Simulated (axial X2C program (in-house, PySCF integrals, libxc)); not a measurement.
## LrAt: from the spin-free to the two-component result

Computed with an in-house relativistic program for diatomic molecules. Spin-free means the one-electron spin-free X2C Hamiltonian; two-component (2c) means X2C with spin–orbit coupling and atomic mean-field two-electron Coulomb and Gaunt terms, so the difference of the two also holds small scalar two-electron terms. Basis: Lr dyall-v2z [12s14p11d9f], At dyall-v2z [10s12p9d5f] (cores contracted in-house); Gaussian nuclei, density fitting, unrestricted open shells. Masses: Lr 262.110 u, At 209.987 u.

Spin-free state: M_S = 0, Λ = 0 (closed shell); fragments Lr + At.

```csv
level,Re (Å),ωe (cm⁻¹),De (eV),μ (D)
PBE0,2.971,118.3,4.215,-4.11
HF,3.069,109.6,n/a,-4.94
MP2,2.948,123.1,4.296,n/a
BLYP,3.019,111.4,3.936,-4.12
B3LYP,3.003,114.1,4.000,-4.32
```

Correlated methods: 42 electrons correlated (number of frozen shells: Lr 5 s, 4 p, 3 d, 1 f; At 5 s, 4 p, 2 d, 1 f), 230 virtual spin orbitals or spinors in MP2.

Dipoles are positive if At is the positive end.

Two-component determinant lowest at the distance of the search:

Ω = 0 (closed shell); fragments Lr + At.

```json
{"level": "PBE0", "Re (Å)": "2.965", "ωe (cm⁻¹)": "118.4", "De (eV)": "n/a", "μ (D)": "-3.45"}
{"level": "HF", "Re (Å)": "3.061", "ωe (cm⁻¹)": "110.3", "De (eV)": "n/a", "μ (D)": "-4.28"}
{"level": "MP2", "Re (Å)": "2.940", "ωe (cm⁻¹)": "124.2", "De (eV)": "3.369", "μ (D)": "n/a"}
{"level": "BLYP", "Re (Å)": "3.018", "ωe (cm⁻¹)": "110.2", "De (eV)": "n/a", "μ (D)": "-3.44"}
{"level": "B3LYP", "Re (Å)": "2.999", "ωe (cm⁻¹)": "113.8", "De (eV)": "n/a", "μ (D)": "-3.64"}
```

(1) From the two tables, how do the constants change at the MP2 level (2c against spin-free)?

One determinant describes the state; a PBE0 search over occupations chose it and may have missed a lower one. The closed shell is kept restricted, so the energy runs too high when the bond is stretched far. Dissociation energies refer to the lowest single-determinant-based atoms at the same level and basis. De is not given where an atomic determinant may have missed its ground term or J level, or where the truncated virtual space spoils (T). Without a current term, density functionals place determinants with orbital angular momentum somewhat too high.

## Answers

(1) At the MP2 level Re falls by 0.008 Å and ωe rises by 1.1 cm⁻¹; De changes by -0.927 eV.

Cost: 10 timed runs behind this (inputs of 2 atoms) took 9.2 to 55 s of wall time each (median 24 s), on one thread (processor not recorded).
